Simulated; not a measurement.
Energy profile

The step: CH₄OZn ([CH3][Zn][OH]) + HF → ZnHOF ([OH][Zn][F]) + CH₄; bonds formed: Zn1–F5, C2–H4; bonds broken: Zn1–C2, H4–F5 (atoms numbered as in the saddle structure below).

Zn1  (-0.137, -0.518, -0.669)
C2  (0.312, 0.491, 1.125)
O3  (-0.118, -2.077, -1.532)
H4  (-0.238, 1.139, 0.028)
F5  (-0.697, 1.402, -1.049)
H6  (1.367, 0.211, 1.188)
H7  (0.254, 1.507, 1.531)
H8  (-0.279, -0.131, 1.802)
H9  (-0.463, -2.024, -2.425)
(Å)

Electronic energies by CCSD(T) at an estimated basis limit (MP2 extrapolated from triple and quadruple zeta, plus CCSD(T) − MP2 in triple zeta), on PBE0-D4/def2-TZVP structures; CH$_{5}$FOZn, singlet; no counterpoise correction. Program: an electronic-structure code. Basis: def2-TZVPP and def2-QZVPP. Cores are frozen in the correlated methods. The 3s and 3p shells of Cu and Zn are frozen; filled d shells are correlated. Extrapolation: Hartree–Fock as exp(−7.88 √X), correlation as X^−2.97.

(1) Give the profile in kJ/mol, counted from the separated reactants. (To be estimated.)

No T1 diagnostic of these runs exceeds 0.018. The end structure is not quite a true minimum (one mode of 38i cm⁻¹).

Answers

(1) The calculation gives:
```tsv
point	kJ/mol
separated: CH$_{4}$OZn (linked as [CH3][Zn][OH]; Zn1, C2, O3, H6, H7, H8, H9; singlet) + HF (H4, F5; singlet)	0.0
start structure	-11.5
saddle	58.7
end structure	-89.9
separated: ZnHOF (linked as [OH][Zn][F]; Zn1, O3, F5, H9; singlet) + CH$_{4}$ (C2, H4, H6, H7, H8; singlet)	-77.7
```

For scale, one of the runs: CCSD(T)/def2-TZVPP, 227 basis functions, launched by `dft run in.yaml --threads 8 --pin off --events-out ev --progress --plain --max-ram 19148MiB`. Time: 51 s of wall clock on 8 CPU threads of a Oxide Virtual Turin-like; the host was shared. Peak host memory: 4 GiB.
